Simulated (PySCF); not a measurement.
An unknown shows these calculated signals:

1H NMR (500 MHz, computed): δ 7.27 (m, 1H), 7.27 (m, 1H), 7.24 (m, 1H), 7.02 (m, 1H), 5.06 (br s, 1H).

13C{1H} NMR (computed): δ 159.9 (C), 153.1 (C), 131.4 (CH), 125.4 (CH), 122.6 (CH), 121.0 (CH).

Non-relativistic Hamiltonian, no solvent model, one conformer. Shieldings: GIAO B97-2/pcSseg-2; PBE0-D3(BJ)/def2-TZVP geometry; PySCF 2.14.

Shifts are taken against calculated references (same method and geometry level): TMS for 1H, 13C.

Problem. Which of these does the molecule contain: a CF3 group, a ketone, an OH group, a benzene ring, a nitrile?

Solution. 
- A CF3 group: no.
- A ketone: no.
- An OH group: yes (δH 5.06 (br s)).
- A benzene ring: yes.
- A nitrile: no.

The data belong to 2-fluorophenol, C6H5FO; they needn't prove each group on their own.

Carbon signals by region: 6 in the sp2 and nitrile region (100–160 ppm).

OH and NH positions are those of a molecule without intermolecular hydrogen bonds; in solution they move with solvent, concentration and temperature, and exchange usually removes their couplings. Splittings by 19F in the carbon and heteronuclear signals aren't shown, as no couplings were computed. Shifts are as computed. Against solution values, carbons near 30 ppm lie about +3 ppm off and those near 130 ppm about +7 ppm. Of 1211 compounds with measured shifts, 218 miss one by over three times the rms of a fit or turn the order of signals round; such compounds aren't used in these exercises. Multiplicities follow the n + 1 count of equivalent neighbours, as no J values were calculated; m marks all less simple cases, F and P coupling included.

The B97-2/pcSseg-2 NMR shielding run behind this (13 atoms in its input) needed 61 s on one thread of Arm Neoverse V1, with a peak memory of 1.6 GiB. The host was shared, so the time is rough.
